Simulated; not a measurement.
Starting geometry of a relaxation: Cl2H4O2Si2 (intended: SMILES O[Si@H](Cl)[Si@H](O)Cl), every atom displaced at random, sigma 0.30 A.

```xyz
10

O     -2.5540     0.1779    -1.3356
Si    -0.9187    -0.0788     0.7406
Cl    -0.6400     1.6935     1.8306
Si     0.9377    -1.0281     0.1542
O      2.2070    -0.6171     1.1217
Cl     1.3760     1.2104    -1.7240
H     -2.1221     0.7671    -1.3179
H     -1.3884    -1.1519     1.1996
H      1.1190    -1.5209    -1.7073
H      1.9836     0.5478     1.0380
```
Charge 0, spin multiplicity 1.

Question: Describe the outcome of relaxing it with PBE0/def2-TZVP, restricted as run.

Answer: After 16 energy evaluations the energy has fallen by 12.86 eV and the intended bonds are there. Against the start: Newly counted as bonds: O1–Si2 (2.66 → 1.63 Å), Si4–Cl6 (2.95 → 2.08 Å), Si4–H9 (1.93 → 1.48 Å), O5–H10 (1.19 → 0.96 Å). The end point (C2): minimum.

Final geometry:
Distances (Å): O1–Si2 1.634, O1–H7 0.961, Si2–Cl3 2.076, Si2–Si4 2.350, Si2–H8 1.478, Si4–O5 1.634, Si4–Cl6 2.076, Si4–H9 1.478, O5–H10 0.961; angles (°): Si2–O1–H7 116.8, O1–Si2–Cl3 111.7, O1–Si2–Si4 111.6, O1–Si2–H8 106.2, Cl3–Si2–Si4 102.6, Cl3–Si2–H8 106.8, Si4–Si2–H8 117.8, Si2–Si4–O5 111.6, Si2–Si4–Cl6 102.6, Si2–Si4–H9 117.8, O5–Si4–Cl6 111.7, O5–Si4–H9 106.2, Cl6–Si4–H9 106.8, Si4–O5–H10 116.8.

Another start of this set ends 1.33 eV lower at this level (O[Si@H](Cl)O[SiH2]Cl; C1). Bonds are judged by distance (1.2 times the sum of covalent radii, 1.32 for bridging hydrogen, 1.5 where pieces are held stiffly; atoms across a flat four-ring of two O, N, S or halogen bridges, and doubly bridged s-block atoms, are not joined).
